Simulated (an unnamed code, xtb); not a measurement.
## Ranking isomers of CH5FOSi+

5 gas-phase structures of CH5FOSi+, found in a search over its isomers (lower ones may exist). Each was relaxed with GFN2-xTB; where two conformers were screened, the lower at r2SCAN-D4/def2-SVP is listed:

A. the doublet with the links of `C[Si]([OH2+])F`
B. the doublet with the links of `FC[OH+][SiH2]`
C. the doublet with the links of `C[OH+][SiH]F`
D. the doublet with the links of `[CH2][Si@@H]([OH2+])F`
E. the doublet with the links of `[OH2+]C[SiH]F`

Q: Which do you expect lowest at r2SCAN-D4/def2-SVP, and how would the others follow?

A: Calculated order at r2SCAN-D4/def2-SVP: A (0.0), D (44.1), C (103.2), E (199.3), B (286.7) kJ/mol.

Energies above the lowest of each column, in kJ/mol; the last columns are at B3LYP-D3(BJ)/def2-SVP geometries and were run for some of them only (a dash: not run or not comparable):

```tsv
structure	GFN2-xTB	HF/STO-3G	r2SCAN-D4/def2-SVP	B3LYP-D3(BJ)/def2-SVP	CCSD(T)/def2-SVP + ΔMP2/def2-TZVPP
A	3.6	0.0	0.0	0.0	0.0
D	38.9	61.2	44.1	40.3	30.6
C	0.0	41.8	103.2	86.6	92.9
E	149.2	197.2	199.3	–	–
B	152.5	168.2	286.7	–	–
```

CCSD(T)/def2-SVP + ΔMP2/def2-TZVPP puts A lowest of those it was run on; GFN2-xTB picks C. Some further structures that were screened fall inside this span and aren't listed. Flexible structures stand in one conformer each, not always the lowest. Frequencies (B3LYP-D3(BJ)/def2-SVP) were run for A, C, D alone. Open shells are spin-unrestricted. ΔMP2 is the change of the MP2 energy from the smaller to the larger basis.

Over these structures GFN2-xTB departs from r2SCAN-D4/def2-SVP by 48.7 kJ/mol on average once a common shift is removed. The r2SCAN-D4/def2-SVP energy: about 5.4 s on a shared host (unnamed code).

Hardware for the timed runs behind this: 2 threads of Intel Xeon at 2.5 GHz (Skylake/Cascade Lake). The machines were shared with other jobs. The unnamed code was a development build.
